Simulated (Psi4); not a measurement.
C₄H₁₁AlFN, singlet, geometry from GFN2-xTB (such geometries of metal compounds can be far from the true shape), atoms displaced at random by about 0.03 Å a coordinate; HF/STO-3G, gradient (Psi4).

Here is a job for Psi4.
```
memory 2 GB

molecule {
0 1
Al    0.51431471    0.27689204    1.01976124
F    -0.02307560   -0.95795537    1.95750186
C     1.58936351    1.77308156    1.99805117
H     2.53710326    1.77883999    1.54053324
H     1.68371530    1.45577552    3.09149853
H     1.11297688    2.69471080    1.83875695
N     0.35259873    0.34734027   -0.74911648
C    -0.30619934   -0.44770189   -1.70405793
C    -0.88719986   -1.67055133   -1.06974395
C    -1.49732645    0.38954395   -2.38875667
H     0.81346173    1.21239345   -1.20541252
H     0.32217536   -0.72522282   -2.55205504
H    -1.38574080   -2.32970141   -1.79951340
H    -0.03922016   -2.22198820   -0.58265528
H    -1.59389422   -1.42075424   -0.33250626
H    -2.03325048   -0.21568083   -3.07602151
H    -2.19853032    0.71406702   -1.53303416
H    -1.16592498    1.29450394   -2.83047763
symmetry c1
no_reorient
no_com
}

set {
  basis sto-3g
}

gradient('scf')
print_variables()
```

**Question.** What does Psi4 print? Leave out banner, timings and long lists.

**Answer.** 
```
gradient() will perform analytic gradient computation.

   => Loading Basis Set <=

    Name: STO-3G
    Role: ORBITAL
    Keyword: BASIS

         ---------------------------------------------------------
                                   SCF
               by Justin Turney, Rob Parrish, Andy Simmonett
                          and Daniel G. A. Smith
                              RHF Reference
         ---------------------------------------------------------

  ==> Geometry <==

    Molecular point group: c1
    Full point group: C1

    Geometry (in Angstrom), charge = 0, multiplicity = 1:

       Center              X                  Y                   Z               Mass
    ------------   -----------------  -----------------  -----------------  -----------------
         AL           0.514314710000     0.276892040000     1.019761240000    26.981538530000
         F           -0.023075600000    -0.957955370000     1.957501860000    18.998403162730
         C            1.589363510000     1.773081560000     1.998051170000    12.000000000000
         H            2.537103260000     1.778839990000     1.540533240000     1.007825032230
         H            1.683715300000     1.455775520000     3.091498530000     1.007825032230
         H            1.112976880000     2.694710800000     1.838756950000     1.007825032230
         N            0.352598730000     0.347340270000    -0.749116480000    14.003074004430
         C           -0.306199340000    -0.447701890000    -1.704057930000    12.000000000000
         C           -0.887199860000    -1.670551330000    -1.069743950000    12.000000000000
         C           -1.497326450000     0.389543950000    -2.388756670000    12.000000000000
         H            0.813461730000     1.212393450000    -1.205412520000     1.007825032230
         H            0.322175360000    -0.725222820000    -2.552055040000     1.007825032230
         H           -1.385740800000    -2.329701410000    -1.799513400000     1.007825032230
         H           -0.039220160000    -2.221988200000    -0.582655280000     1.007825032230
         H           -1.593894220000    -1.420754240000    -0.332506260000     1.007825032230
         H           -2.033250480000    -0.215680830000    -3.076021510000     1.007825032230
         H           -2.198530320000     0.714067020000    -1.533034160000     1.007825032230
         H           -1.165924980000     1.294503940000    -2.830477630000     1.007825032230

[...]
  @DF-RHF Final Energy:  -546.90121517160037
    Total Energy =                       -546.9012151716003700
[...]

  Nuclear repulsion =  371.639213249687089

  ==> Basis Set <==

  Basis Set: STO-3G
    Blend: STO-3G
    Number of shells: 34
    Number of basis functions: 50
    Number of Cartesian functions: 50
    Spherical Harmonics?: true
    Max angular momentum: 1

  ==> DFJKGrad: Density-Fitted SCF Gradients <==

    Gradient:                    1
    J tasked:                  Yes
    K tasked:                  Yes
    wK tasked:                  No
    Integrals threads:           1
    Schwarz Cutoff:          1E-12
    Fitting Condition:       1E-10

   => Auxiliary Basis Set <=

  Basis Set: (STO-3G AUX)
    Blend: DEF2-UNIVERSAL-JKFIT
    Number of shells: 254
    Number of basis functions: 780
    Number of Cartesian functions: 917
    Spherical Harmonics?: true
    Max angular momentum: 4

  -Total Gradient:
     Atom            X                  Y                   Z
    ------   -----------------  -----------------  -----------------
       1       -0.028316736305    -0.033391447847    -0.020434141879
       2       -0.004609092526    -0.016637640217     0.019354207154
       3        0.051482392372     0.112547604744    -0.005329131900
       4       -0.029730887002    -0.006820633761     0.005293963595
       5        0.003465291091    -0.026267980596     0.044568376328
       6        0.009990298520    -0.030675200553    -0.008467280344
       7       -0.064664388148    -0.075389115660    -0.051814118606
       8        0.052903074790    -0.035238702344     0.073265860503
       9       -0.032542946276     0.064561802306     0.004265811081
      10        0.013509548484     0.005946104534    -0.090974361988
      11        0.026042782089     0.046976665506    -0.020846479404
      12       -0.010910363972     0.007110621544    -0.002238488092
      13       -0.010408826161    -0.008574370083    -0.009210495187
      14        0.028351685942    -0.006576493943     0.011732680142
      15        0.021761012129    -0.008542294733    -0.025220523023
      16        0.012375554323     0.009365091972     0.017773478868
      17       -0.025153612345     0.017152428855     0.041396931399
      18       -0.013544787004    -0.015546439726     0.016883711354

  Variable Map:
  ----------------------------------------------------------------------------
[...]
  Array Variable Map:
  ----------------------------------------------------------------------------
[...]
[...]
```
